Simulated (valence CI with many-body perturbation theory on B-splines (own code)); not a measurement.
Bh56+: E2, M1 decay

Computed by valence CI with perturbative core correlation (CI+MBPT): five valence electrons over a frozen Dirac-Fock core [Kr] 4d10, radial functions for each j: 7 s, 7 p, 7 d, 7 f, 4 g, 2 h, with the one-electron correlation potential Σ1 (screened to all orders), the two-electron term Σ2, the three-electron term Σ3, Breit, model QED; selected single and double excitations, second order for the rest, scaled by the run's own slope (own B-spline code, finite nucleus).

No measured spectrum was set against this ion. As an estimate, large intervals hold to a few tenths of a per cent, small ones and those within an open d or f shell to about a per cent. Among the levels kept, up to 940 cm⁻¹ of a level comes from second order outside the variational space, and about a tenth of that is noise between levels of different J, which matters for small intervals. Only levels of the ground parity were solved; by the run's estimate the other parity begins above the list, which can be wrong where configurations are misplaced. The start configuration was taken from a lighter ion of the sequence.

Lines 51 to 100 of 120 in falling wavelength, among levels below 1416800 cm⁻¹, chosen from the decays that carry over 1 % of a level's rate. Wavelengths and rates use the calculated energies. Electric multipoles are in the length gauge, E1 and E2 with the static RPA response of the core. S is in atomic units (e²a₀⁴ for E2 and M2, e²a₀⁶ for E3), for M1 in squared Bohr magnetons. Weak lines are less certain than strong ones. Lines between different terms over intervals too small for the method are left out, as are lines whose strength nearly cancels.

Levels are named by their leading jj configuration (3d3/2^4 stands for four electrons in 3d with j = 3/2), which in mixed levels can hold well under half, so a name can repeat and another be missing. Letters in brackets count levels of one name in rising energy.

```
λ vac (nm)                         Upper                       Lower  Type   A (s⁻¹)  S (a.u.)
     46.05   (4f5/2^3 4f7/2^2) J=5/2 [b]   (4f5/2^4 4f7/2) J=7/2 [b]    M1  6.06e+04  1.32e+00
     45.88  (4f5/2^3 4f7/2^2) J=11/2 [a]  (4f5/2^4 4f7/2) J=11/2 [a]    M1  1.49e+05  6.41e+00
     45.63  (4f5/2^3 4f7/2^2) J=13/2 [a]      (4f5/2^4 4f7/2) J=13/2    M1  2.26e+05  1.12e+01
     45.24  (4f5/2^3 4f7/2^2) J=11/2 [b]   (4f5/2^4 4f7/2) J=9/2 [b]    M1  1.25e+04  5.15e-01
     44.42   (4f5/2^3 4f7/2^2) J=7/2 [b]   (4f5/2^4 4f7/2) J=7/2 [b]    M1  4.98e+04  1.30e+00
     44.36  (4f5/2^3 4f7/2^2) J=13/2 [a]  (4f5/2^4 4f7/2) J=11/2 [a]    M1  1.25e+05  5.67e+00
     44.18   (4f5/2^3 4f7/2^2) J=5/2 [c]   (4f5/2^4 4f7/2) J=5/2 [b]    M1  2.97e+04  5.70e-01
     43.72   (4f5/2^3 4f7/2^2) J=9/2 [b]   (4f5/2^4 4f7/2) J=7/2 [b]    M1  7.76e+04  2.40e+00
     43.51     (4f5/2^4 4f7/2) J=7/2 [a]             (4f5/2^5) J=5/2    M1  4.48e+05  1.09e+01
     43.31  (4f5/2^3 4f7/2^2) J=11/2 [a]   (4f5/2^4 4f7/2) J=9/2 [a]    M1  2.50e+05  9.02e+00
     42.43  (4f5/2^3 4f7/2^2) J=15/2 [a]      (4f5/2^4 4f7/2) J=15/2    M1  3.51e+05  1.59e+01
     41.98   (4f5/2^3 4f7/2^2) J=9/2 [d]   (4f5/2^4 4f7/2) J=9/2 [b]    M1  9.74e+03  2.67e-01
     41.93  (4f5/2^3 4f7/2^2) J=11/2 [c]   (4f5/2^4 4f7/2) J=9/2 [b]    M1  9.10e+04  2.99e+00
     41.56   (4f5/2^3 4f7/2^2) J=9/2 [c]   (4f5/2^4 4f7/2) J=7/2 [b]    M1  1.38e+05  3.68e+00
     41.13     (4f5/2^4 4f7/2) J=5/2 [a]             (4f5/2^5) J=5/2    M1  3.84e+05  5.95e+00
     40.68   (4f5/2^3 4f7/2^2) J=3/2 [a]       (4f5/2^4 4f7/2) J=1/2    M1  3.31e+05  3.30e+00
     40.32     (4f5/2^4 4f7/2) J=7/2 [c]   (4f5/2^4 4f7/2) J=5/2 [a]    M1  3.48e+03  6.77e-02
     40.14  (4f5/2^3 4f7/2^2) J=13/2 [a]      (4f5/2^4 4f7/2) J=15/2    M1  3.79e+03  1.27e-01
     40.13   (4f5/2^3 4f7/2^2) J=1/2 [a]       (4f5/2^4 4f7/2) J=1/2    M1  9.07e+04  4.34e-01
     39.77     (4f5/2^4 4f7/2) J=3/2 [a]             (4f5/2^5) J=5/2    M1  2.34e+05  2.18e+00
     39.67   (4f5/2^3 4f7/2^2) J=5/2 [a]   (4f5/2^4 4f7/2) J=3/2 [a]    M1  2.48e+05  3.45e+00
     39.58  (4f5/2^3 4f7/2^2) J=17/2 [a]      (4f5/2^4 4f7/2) J=15/2    M1  2.82e+05  1.17e+01
     39.36  (4f5/2^3 4f7/2^2) J=15/2 [b]      (4f5/2^4 4f7/2) J=13/2    M1  1.87e+05  6.76e+00
     38.41   (4f5/2^3 4f7/2^2) J=5/2 [a]   (4f5/2^4 4f7/2) J=5/2 [a]    M1  3.43e+05  4.32e+00
     38.27     (4f5/2^4 4f7/2) J=7/2 [c]   (4f5/2^4 4f7/2) J=7/2 [a]    M1  1.93e+03  3.21e-02
     38.18   (4f5/2^3 4f7/2^2) J=9/2 [a]   (4f5/2^4 4f7/2) J=7/2 [a]    M1  7.54e+05  1.56e+01
     38.06   (4f5/2^3 4f7/2^2) J=7/2 [b]   (4f5/2^4 4f7/2) J=9/2 [a]    M1  2.35e+05  3.84e+00
     38.00   (4f5/2^3 4f7/2^2) J=9/2 [d]   (4f5/2^4 4f7/2) J=7/2 [b]    M1  3.84e+04  7.82e-01
     37.80  (4f5/2^3 4f7/2^2) J=11/2 [b]      (4f5/2^4 4f7/2) J=13/2    M1  2.05e+04  4.93e-01
     37.70  (4f5/2^3 4f7/2^2) J=13/2 [b]      (4f5/2^4 4f7/2) J=13/2    M1  4.45e+04  1.24e+00
     37.70   (4f5/2^3 4f7/2^2) J=3/2 [a]   (4f5/2^4 4f7/2) J=3/2 [a]    M1  1.94e+05  1.54e+00
     37.68   (4f5/2^3 4f7/2^2) J=9/2 [c]  (4f5/2^4 4f7/2) J=11/2 [a]    M1  5.57e+04  1.10e+00
     37.54   (4f5/2^3 4f7/2^2) J=9/2 [b]   (4f5/2^4 4f7/2) J=9/2 [a]    M1  1.20e+05  2.35e+00
     37.22   (4f5/2^3 4f7/2^2) J=1/2 [a]   (4f5/2^4 4f7/2) J=3/2 [a]    M1  5.11e+05  1.95e+00
     37.16   (4f5/2^3 4f7/2^2) J=5/2 [c]   (4f5/2^4 4f7/2) J=7/2 [b]    M1  5.08e+04  5.79e-01
     36.93  (4f5/2^3 4f7/2^2) J=11/2 [b]  (4f5/2^4 4f7/2) J=11/2 [a]    M1  9.40e+04  2.11e+00
     36.91         (4f5/2^4 4f7/2) J=1/2             (4f5/2^5) J=5/2    E2  4.62e+01  5.65e-04
     36.84   (4f5/2^3 4f7/2^2) J=7/2 [a]   (4f5/2^4 4f7/2) J=5/2 [a]    M1  4.42e+05  6.55e+00
     36.83  (4f5/2^3 4f7/2^2) J=13/2 [b]  (4f5/2^4 4f7/2) J=11/2 [a]    M1  1.39e+04  3.61e-01
     36.76  (4f5/2^3 4f7/2^2) J=13/2 [c]      (4f5/2^4 4f7/2) J=13/2    M1  3.21e+03  8.28e-02
     36.55   (4f5/2^3 4f7/2^2) J=3/2 [a]   (4f5/2^4 4f7/2) J=5/2 [a]    M1  4.89e+04  3.55e-01
     36.54   (4f5/2^3 4f7/2^2) J=5/2 [a]   (4f5/2^4 4f7/2) J=7/2 [a]    M1  2.85e+05  3.10e+00
     35.94   (4f5/2^3 4f7/2^2) J=9/2 [c]   (4f5/2^4 4f7/2) J=9/2 [a]    M1  1.15e+04  1.98e-01
     35.93  (4f5/2^3 4f7/2^2) J=13/2 [c]  (4f5/2^4 4f7/2) J=11/2 [a]    M1  1.07e+05  2.57e+00
     35.25  (4f5/2^3 4f7/2^2) J=11/2 [b]   (4f5/2^4 4f7/2) J=9/2 [a]    M1  1.74e+04  3.39e-01
     35.12   (4f5/2^3 4f7/2^2) J=7/2 [a]   (4f5/2^4 4f7/2) J=7/2 [a]    M1  1.61e+05  2.07e+00
     34.95      (4f5/2^3 4f7/2^2) J=19/2      (4f5/2^4 4f7/2) J=15/2    E2  1.15e+01  1.07e-03
     34.73   (4f5/2^3 4f7/2^2) J=9/2 [d]  (4f5/2^4 4f7/2) J=11/2 [a]    M1  1.51e+05  2.35e+00
     34.70  (4f5/2^3 4f7/2^2) J=11/2 [c]  (4f5/2^4 4f7/2) J=11/2 [a]    M1  2.89e+04  5.37e-01
     34.43   (4f5/2^3 4f7/2^2) J=5/2 [b]   (4f5/2^4 4f7/2) J=3/2 [a]    M1  1.27e+05  1.15e+00
```

The run behind this needed 6.1 min of wall time on one thread of Intel Xeon at 2.3 GHz. The host was shared with other jobs, which can slow a run.
